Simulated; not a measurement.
Reactions of `N=CBO`.

Program: an electronic-structure code. Geometries: PBE0-D4/def2-TZVP. ΔE: electronic, gas phase. CCSD(T)/CBS is the MP2 limit (def2-TZVPP, def2-QZVPP) plus CCSD(T) − MP2 in def2-TZVPP, frozen cores. This one scheme is used for every species. DFT in def2-TZVPP. For Ge outer-core shells are correlated without core-valence functions, which leaves a few kJ/mol of doubt a bond. Scalar relativity is left out up to krypton. Each species was taken in one conformer, which may not be the lowest.

```
                                                  reaction  CCSD(T)/CBS(def2) (kcal/mol)
`N=CBO` + `FC[CH2][GeH2][F]` → `N=CBCCF` + `[OH][GeH2][F]`                          25.2
                               `N=CBO` + H₂ → `C=N` + `BO`                             ?
                                        `N=CBO` → `OC1BN1`                          39.1
                 `N=CBO` + `N[SiH3]` → `OBN[SiH3]` + `C=N`                         -23.9
          `N=CBO` + `[NH2][AlH2]` → `OB[NH][AlH2]` + `C=N`                         -19.8
                         `N=CBO` + `CCO` → `CCOBO` + `C=N`                         -29.2
                                        `N=CBO` → `B1NCO1`                             ?
     `N=CBO` + `C=C(N)S[SiH3]` → `C=C(N)SBO` + `N=C[SiH3]`                           0.4
```

Task: Fill in the missing values. (An estimate is asked.)

Result: the program gave: `N=CBO` + H₂ → `C=N` + `BO`: +0.4 kcal/mol; `N=CBO` → `B1NCO1`: -5.2 kcal/mol.

Largest T1 diagnostic: 0.014, for `N=CBO`.

Wall times of runs on species here (2 to 13 atoms): PBE0-D4/def2-TZVPP single point (18 runs), 0.05 to 4.2 s each; PBE0-D4/def2-TZVP vibrational analysis (15 runs), 0.15 s to 5.5 min each. They ran on 2 to 4 threads of various AMD EPYC, Arm Neoverse and Intel Xeon processors (where recorded). Some hosts were shared, and the program was a development build.
